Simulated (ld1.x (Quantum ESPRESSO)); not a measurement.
**Pseudopotential generation for Pu (Z = 94): PAW, PBE, scalar-relativistic.**

```json
{
  "Element": "plutonium",
  "Generator": "ld1.x (Quantum ESPRESSO) 7.5",
  "Type": "PAW",
  "Functional": "PBE",
  "Relativity": "scalar-relativistic",
  "Frozen core": "[Xe] 4f14 5d10",
  "Valence charge": "16",
  "Reference configuration": "5f6 6s2 6p6 6d0 7s1.75 7p0.25",
  "Partial waves": "6s (bound): rcut 1.90, rcutus 2.50 bohr; 7s (bound): rcut 1.90, rcutus 2.50 bohr; 6p (bound): rcut 2.30, rcutus 2.55 bohr; 7p (bound): rcut 2.30, rcutus 2.55 bohr; 6d (bound, empty): rcut 2.30, rcutus 2.85 bohr; 6d channel at 2.1 Ry: rcut 2.30, rcutus 2.85 bohr; 5f (bound): rcut 1.65, rcutus 1.90 bohr; 5f channel at 0.45 Ry: rcut 1.65, rcutus 1.90 bohr",
  "Local potential": "all-electron potential smoothed inside 1.80 bohr (lloc = -2)",
  "Core correction": "Bessel-smoothed model core inside 1.45 bohr",
  "Augmentation charge": "PSQ, inside the norm-conserving radii"
}
```

All-electron outer shells of the reference configuration (PBE, scalar-relativistic, ld1.x):

```
shell  level (eV)  outermost node (bohr)  outermost maximum (bohr)
   5p     -223.39                   0.39                      0.67
   5d     -106.36                   0.41                      0.76
   6s      -49.42                   0.75                      1.29
   6p      -22.79                   0.85                      1.56
   7s       -4.11                   1.69                      3.47
   5f       -2.37                   0.42                      0.99
   6d       -1.62                   1.03                      2.45
   7p       -1.16                   2.18                      5.11
```

(1) Does this generation succeed?

Answers

(1) No. ld1.x (Quantum ESPRESSO) 7.5 stopped with "find_q: problem finding q": no Bessel wave vectors were found for the pseudised augmentation function at its matching radius.

The run behind this lasted 0.28 s of wall time on one thread (processor not recorded).
